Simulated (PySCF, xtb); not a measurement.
Al(H)2(F)(OH2) (AlFH4O), SMILES O.[F][AlH2] (of its parts, which are bonded in the computed structure), neutral, multiplicity 1.

Harmonic wavenumbers (cm⁻¹) from xtb 6.7.1 with GFN2-xTB at its own minimum, in rising order: 106, 164, 289, 293, 363, 397, 453, 663, 713, 839, 1404, 1791, 1818, 3491, 3531.

**Question.** What does PBE0-D3(BJ)/def2-TZVP (PySCF) give at its own minimum? (The exact figures need the calculation; the answer reports its results.)

**Answer.** 141, 200, 383, 396, 498, 577, 643, 721, 756, 819, 1625, 1893, 1936, 3780, 3885. Paired by order, the mean absolute difference is 132 cm⁻¹ and the zero-point energies are 23.3 and 26.1 kcal/mol.
